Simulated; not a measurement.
Results of a calculation; reference values are marked as such.
Species: Pu4+. Configuration: [Rn] 5f4. Level of theory: Dirac Kohn-Sham, LDA (Slater exchange, Perdew-Wang correlation), spin-unpolarised, spherical densities, finite nucleus; open shells fill j = l - 1/2 first; Fermi nuclear charge, rms radius 5.8948 fm (a radial shooting solver on a logarithmic mesh with Libxc functionals).

Unscreened Slater integrals over Kohn-Sham orbitals (cm^-1). Large and small components are both included. Empty in this configuration: 5f7/2.

integral,value
"F0(5f5/2,5f5/2)",163280
"F2(5f5/2,5f5/2)",81716
"F4(5f5/2,5f5/2)",53414
"F0(5f5/2,6p3/2)",129520
"F2(5f5/2,6p3/2)",57478
"G2(5f5/2,6p3/2)",36549
"G4(5f5/2,6p3/2)",27418
"F0(5f5/2,6p1/2)",141440
"G2(5f5/2,6p1/2)",49255
"F0(5f5/2,6s1/2)",150220
"G3(5f5/2,6s1/2)",48052
"F0(5f5/2,5f7/2)",161560
"F2(5f5/2,5f7/2)",80810
"F4(5f5/2,5f7/2)",52796
"G2(5f5/2,5f7/2)",80714
"G4(5f5/2,5f7/2)",52745
"G6(5f5/2,5f7/2)",38717
"F0(6p3/2,6p3/2)",114610
"F2(6p3/2,6p3/2)",63120
"F0(6p3/2,6p1/2)",121210
"G2(6p3/2,6p1/2)",62633
"F0(6p3/2,6s1/2)",125570
"G1(6p3/2,6s1/2)",74809
"F0(6p3/2,5f7/2)",128770
"F2(6p3/2,5f7/2)",57903
"G2(6p3/2,5f7/2)",37819
"G4(6p3/2,5f7/2)",28214
"F0(6p1/2,6p1/2)",129790
"F0(6p1/2,6s1/2)",135630
"G1(6p1/2,6s1/2)",93612
"F0(6p1/2,5f7/2)",140440
"G4(6p1/2,5f7/2)",36597
"F0(6s1/2,6s1/2)",142620
"F0(6s1/2,5f7/2)",149010
"G3(6s1/2,5f7/2)",48704
"F0(5f7/2,5f7/2)",159890
"F2(5f7/2,5f7/2)",79978
"F4(5f7/2,5f7/2)",52241
"F6(5f7/2,5f7/2)",38339

The calculation behind this took 0.22 s of wall time on one thread (processor not recorded).
